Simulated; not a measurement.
# Molecular dynamics of C₂H₈N₂Si

The input (input.yaml):

```yaml
crystal:
  periodic: [false, false, false]
  atoms:
    - { symbol: C, position_ang: [-2.083769, 0.274269, -0.523277] }
    - { symbol: Si, position_ang: [-0.25043, -0.096977, -0.707021] }
    - { symbol: "N", position_ang: [0.558227, -1.402315, 0.294084] }
    - { symbol: C, position_ang: [0.923822, 0.057445, 0.729223] }
    - { symbol: "N", position_ang: [2.416671, 0.292744, 0.717212] }
    - { symbol: H, position_ang: [-2.328184, 1.272857, -0.926236] }
    - { symbol: H, position_ang: [-2.699236, -0.465157, -1.06554] }
    - { symbol: H, position_ang: [-2.386734, 0.255237, 0.537489] }
    - { symbol: H, position_ang: [0.244864, -0.075423, -2.076245] }
    - { symbol: H, position_ang: [-0.15491, -1.719172, 1.039199] }
    - { symbol: H, position_ang: [0.512087, 0.400997, 1.704075] }
    - { symbol: H, position_ang: [2.741171, -0.165383, -0.195905] }
    - { symbol: H, position_ang: [2.526919, 1.335876, 0.487742] }
magnetization:
  spin_polarized: true
basis:
  gaussian: { orbitals: STO-3G }
hamiltonian:
  xc: pbe
  dispersion: d4
md:
  timestep: 1.0
  n_steps: 250
  ensemble: nvt_langevin
  temperature: 1500.0
  initial_velocities: maxwell_boltzmann
  seed: 281960
  friction: 0.05
```

Command:

```bash
$ dft run input.yaml --threads 1 --pin off --max-ram 2048MiB --backend cpu --events-out ev --progress --plain --runs-dir out
```

It starts from a relaxed structure.

Output, in part (step lines, the closing report, with atoms numbered from 0):

```
md step     0: t =     0.00 fs  T =  1384.6 K  F+E_penalty+E_count = -12893.71175910 eV  E_kin = 2.326680 eV  (26 SCF iters)
[... lines left out ...]
Total energy: -12891.56850101 eV, -473.7564041930 hartree
Atom 0 at    -2.478132     0.684971    -0.373709 Å, force    -0.754935    -0.177959     0.082626 eV/Å
Atom 1 at    -0.822635    -0.027831    -0.768565 Å, force    -0.300890     3.528431    -2.683085 eV/Å
Atom 2 at     0.180793    -0.944049     0.176393 Å, force     1.983415    -2.231049     3.835494 eV/Å
Atom 3 at     0.316801     0.499413     0.714690 Å, force     1.171972     0.069543     0.467036 eV/Å
Atom 4 at     1.838256     0.869979     0.872174 Å, force    -1.818545    -0.722746    -1.135608 eV/Å
Atom 5 at    -2.190902     1.617437     0.228441 Å, force    -1.647093    -1.186924    -0.719870 eV/Å
Atom 6 at    -3.176221     0.798684    -1.235635 Å, force     0.950287     1.109460    -0.078379 eV/Å
Atom 7 at    -3.062664    -0.092990     0.137245 Å, force     0.065857     0.342417     1.450704 eV/Å
Atom 8 at    -0.644183    -0.358303    -2.172246 Å, force     0.164635     0.307596    -0.224142 eV/Å
Atom 9 at    -0.269344    -1.461658     0.960774 Å, force    -0.258947    -1.395233     0.614958 eV/Å
Atom 10 at    -0.422886     0.775084     1.653634 Å, force     1.871560    -0.621299    -1.781934 eV/Å
Atom 11 at     2.480186     0.153968     1.433664 Å, force    -1.884130     1.498725    -0.430256 eV/Å
Atom 12 at     1.862391     1.866713     1.239083 Å, force     0.456814    -0.520962     0.602458 eV/Å
Dipole moment:    -0.425547     0.033307     0.280977 e Å
```

The steps, from the saved trajectory:

```json
{"time (fs)": "0.0", "T (K)": "1385", "potential energy less start (eV)": "0.000"}
{"time (fs)": "8.0", "T (K)": "724", "potential energy less start (eV)": "1.126"}
{"time (fs)": "16.0", "T (K)": "627", "potential energy less start (eV)": "1.286"}
{"time (fs)": "24.0", "T (K)": "1161", "potential energy less start (eV)": "1.156"}
{"time (fs)": "32.0", "T (K)": "757", "potential energy less start (eV)": "1.619"}
{"time (fs)": "40.0", "T (K)": "1118", "potential energy less start (eV)": "1.344"}
{"time (fs)": "48.0", "T (K)": "808", "potential energy less start (eV)": "2.090"}
{"time (fs)": "56.0", "T (K)": "1230", "potential energy less start (eV)": "1.940"}
{"time (fs)": "64.0", "T (K)": "1452", "potential energy less start (eV)": "1.659"}
{"time (fs)": "72.0", "T (K)": "1365", "potential energy less start (eV)": "1.452"}
{"time (fs)": "80.0", "T (K)": "1545", "potential energy less start (eV)": "1.584"}
{"time (fs)": "88.0", "T (K)": "1793", "potential energy less start (eV)": "1.801"}
{"time (fs)": "96.0", "T (K)": "1461", "potential energy less start (eV)": "2.029"}
{"time (fs)": "104.0", "T (K)": "1845", "potential energy less start (eV)": "2.304"}
{"time (fs)": "112.0", "T (K)": "1769", "potential energy less start (eV)": "2.504"}
{"time (fs)": "120.0", "T (K)": "1773", "potential energy less start (eV)": "1.888"}
{"time (fs)": "128.0", "T (K)": "1758", "potential energy less start (eV)": "2.606"}
{"time (fs)": "136.0", "T (K)": "1369", "potential energy less start (eV)": "2.433"}
{"time (fs)": "144.0", "T (K)": "1915", "potential energy less start (eV)": "2.031"}
{"time (fs)": "152.0", "T (K)": "1534", "potential energy less start (eV)": "2.906"}
{"time (fs)": "160.0", "T (K)": "2043", "potential energy less start (eV)": "2.242"}
{"time (fs)": "168.0", "T (K)": "1535", "potential energy less start (eV)": "2.736"}
{"time (fs)": "176.0", "T (K)": "1363", "potential energy less start (eV)": "2.003"}
{"time (fs)": "184.0", "T (K)": "1375", "potential energy less start (eV)": "1.934"}
{"time (fs)": "192.0", "T (K)": "1436", "potential energy less start (eV)": "2.136"}
{"time (fs)": "200.0", "T (K)": "1297", "potential energy less start (eV)": "1.969"}
{"time (fs)": "208.0", "T (K)": "921", "potential energy less start (eV)": "1.901"}
{"time (fs)": "216.0", "T (K)": "1501", "potential energy less start (eV)": "1.549"}
{"time (fs)": "224.0", "T (K)": "1462", "potential energy less start (eV)": "2.063"}
{"time (fs)": "232.0", "T (K)": "2162", "potential energy less start (eV)": "2.051"}
{"time (fs)": "240.0", "T (K)": "1336", "potential energy less start (eV)": "2.836"}
{"time (fs)": "248.0", "T (K)": "1170", "potential energy less start (eV)": "2.732"}
```

The run went to its last step. A run of 0.25 ps of so small a system gives no equilibrium averages. Limits of this set-up: minimal basis.

The same pairs are bonded in the first frame and the last. Pairs count as bonded within 1.25 times the sum of covalent radii (0.12 Å more for H–H).

Last frame:

```xyz
13
Properties=species:S:1:pos:R:3
C -2.478 0.685 -0.374
Si -0.823 -0.028 -0.769
N 0.181 -0.944 0.176
C 0.317 0.499 0.715
N 1.838 0.870 0.872
H -2.191 1.617 0.228
H -3.176 0.799 -1.236
H -3.063 -0.093 0.137
H -0.644 -0.358 -2.172
H -0.269 -1.462 0.961
H -0.423 0.775 1.654
H 2.480 0.154 1.434
H 1.862 1.867 1.239
```

Time of the run: 6.9 min on 1 thread of AMD EPYC 9R45 96-Core Processor (Zen 5) (shared host), peak memory 0.14 GiB.
